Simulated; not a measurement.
Ligand exchange: ZnH(NH2) + CH2N2 → Zn(NH2)2 + HCN

Species: ZnH(NH2), singlet; CH2N2 (cyanamide) `N#CN`, singlet; Zn(NH2)2, singlet; HCN (hydrogen cyanide) `C#N`, singlet. The partners trade H for NH2: Zn–H and C–NH2 bonds give way to Zn–NH2 and C–H.

Shapes, held fixed at every level: PBE0-D4/def2-TZVP. Programs: an electronic-structure code. The zero-point and thermal change to 298 K, harmonic and unscaled (PBE0-D4/def2-TZVP), is +4.9 kJ/mol.

(1) Estimate ΔH(298 K) of this reaction.

Results:

(1) wB97M-V/def2-TZVPP gives ΔH(298 K) = -41.6 kJ/mol; the levels span -41.6 to -29.4. The median of the levels is -35.7. No measured value is set beside it here. Relativity is left out for Zn. Core time is wall time times threads, on shared x86 and Arm servers, and rough.

```
                level                    kind  ΔH(298 K) (kJ/mol) core time (sum over the molecules)
    PBE-D4/def2-TZVPP                     GGA               -29.7                               13 s
 r2SCAN-D4/def2-TZVPP                meta-GGA               -35.3                               24 s
  B3LYP-D4/def2-TZVPP           global hybrid               -36.2                               18 s
  BHLYP-D4/def2-TZVPP           global hybrid               -36.5                               15 s
   PBE0-D4/def2-TZVPP           global hybrid               -29.4                               14 s
r2SCAN0-D4/def2-TZVPP           global hybrid               -33.6                               25 s
   wB97X-V/def2-TZVPP  range-separated hybrid               -39.8                               36 s
   wB97M-V/def2-TZVPP  range-separated hybrid               -41.6                               50 s
```

Cost: 36 timed runs behind this (inputs of 3 to 7 atoms) took 0.3 to 37 s of wall time each (median 1.6 s), on 2 to 4 threads of Arm Neoverse N1 (where recorded). Among them: PBE-D4/def2-TZVPP single point (4 runs), 0.35 to 1.3 s each; B3LYP-D4/def2-TZVPP single point (4 runs), 0.35 to 1.9 s each; r2SCAN-D4/def2-TZVPP single point (4 runs), 0.6 to 2.3 s each; PBE0-D4/def2-TZVP vibrational analysis (4 runs), 3.6 to 37 s each. This isn't a like-for-like benchmark. Some hosts were shared with other jobs. The program was a development build.
